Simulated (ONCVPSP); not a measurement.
**Which change was made? (At, ONCV)**

- Element: At
- Generator: ONCVPSP 4.0.1
- Type: optimised norm-conserving Vanderbilt (ONCV)
- Functional: PBEsol
- Relativity: scalar-relativistic
- Frozen core: [Kr] 4d10 4f14
- Valence charge: 25
- Reference configuration: 5s2 5p6 5d10 6s1.75 6p5.25
- Partial waves: 5s+6s: rc 1.30 bohr, ncon 4, nbas 8, qcut 9 1/bohr, 2 projectors; 5p+6p: rc 1.20 bohr, ncon 4, nbas 9, qcut 11.1 1/bohr, 2 projectors; 5d: rc 1.80 bohr, ncon 4, nbas 8, qcut 9.8 1/bohr, 1 projector
- Local potential: polynomial inside 1.05 bohr (lpopt 4, dvloc0 0 Ha)
- Core correction: none

Cutoffs, loose and tight: the cutoffs (Ha) at which the residual kinetic energy of the hardest occupied pseudo-wave falls to 1 and 0.1 mHa per electron. They do not see the model core or the augmentation charge, which bear on the density cutoff. Test errors are all-electron minus pseudo excitation energies from the reference, over the configurations 5s2 5p6 5d10 6s2 6p5; 5s2 5p6 5d10 6s2 6p4; 5s2 5p6 5d10 6s2 6p3; 5s2 5p6 5d9 6s2 6p5; variants that change the core or the reference have their own tests.

The base gives: outcome: generated; cutoff, loose: 48 Ha; cutoff, tight: 55 Ha; bound ghosts: none; GHOST(+) flags above zero: s; largest test error (meV): -18.

(1) After one change the result is: outcome: generated; cutoff, loose: 95 Ha; cutoff, tight: 174 Ha; bound ghosts: none; GHOST(+) flags above zero: s; largest test error (meV): -19. Which change was it?
A. all radii scaled by about 1.32 (s 1.72, p 1.58, d 2.38 bohr); local potential polynomial inside 1.38 bohr (lpopt 4, dvloc0 0 Ha)
B. all radii scaled by about 1.10 (s 1.44, p 1.32, d 1.98 bohr); local potential polynomial inside 1.16 bohr (lpopt 4, dvloc0 0 Ha)
C. all radii scaled by about 0.77 (s 1.00, p 0.92, d 1.38 bohr); local potential polynomial inside 0.80 bohr (lpopt 4, dvloc0 0 Ha)

Results:

(1) C. The others give: all radii scaled by about 1.10 (s 1.44, p 1.32, d 1.98 bohr); local potential polynomial inside 1.16 bohr (lpopt 4, dvloc0 0 Ha) → outcome: generated; cutoff, loose: 43 Ha; cutoff, tight: 50 Ha; bound ghosts: none; GHOST(+) flags above zero: s; largest test error (meV): -11 | all radii scaled by about 1.32 (s 1.72, p 1.58, d 2.38 bohr); local potential polynomial inside 1.38 bohr (lpopt 4, dvloc0 0 Ha) → outcome: failed: ERROR pspot: first pseudo wave function has node, program will stop.

Timing: 4 timed runs behind this (1 unconverged or failed) lasted 0.66 to 3.6 s of wall time each, on one thread (processor not recorded).
